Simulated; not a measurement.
The numbers below are computed, except where a source is named.
Correlation energies from several functionals, in hartree. Species: Bi4+ [Xe] 4f14 5d10 6s1; Ar [Ar]; Ac2+ [Rn] 7s1; Cu18+ [Ne] 3s1. Level of theory: non-relativistic Kohn-Sham, exchange-only B88, spin-polarised, spherical densities, point nucleus (a radial shooting solver on a logarithmic mesh with Libxc functionals). Every spin shell is full or empty, so the densities are truly spherical. Functionals are evaluated on that one density, not self-consistently.

| functional | Bi4+ | Ar | Ac2+ | Cu18+ |
|---|---|---|---|---|
| PW92 | -8.4676 | -1.4227 | -9.2109 | -1.1815 |
| PBEsol | -5.5666 | -0.81571 | -6.0801 | -0.53406 |
| LYP | -4.3754 | -0.75101 | -4.7563 | -0.52768 |
| P86 | -5.5873 | -0.79863 | -6.1140 | -0.59666 |
| AM05 | -7.9901 | -1.2923 | -8.6937 | -1.0698 |
| OP (B88) | -4.3036 | -0.72481 | -4.6675 | -0.50872 |
| revTPSS | -5.0130 | -0.72449 | -5.4758 | -0.45444 |
| r2SCAN | -5.0068 | -0.69802 | -5.4952 | -0.45414 |

Timing: 4 timed runs behind this took 0.1 to 0.29 s of wall time each, on one thread (processor not recorded).
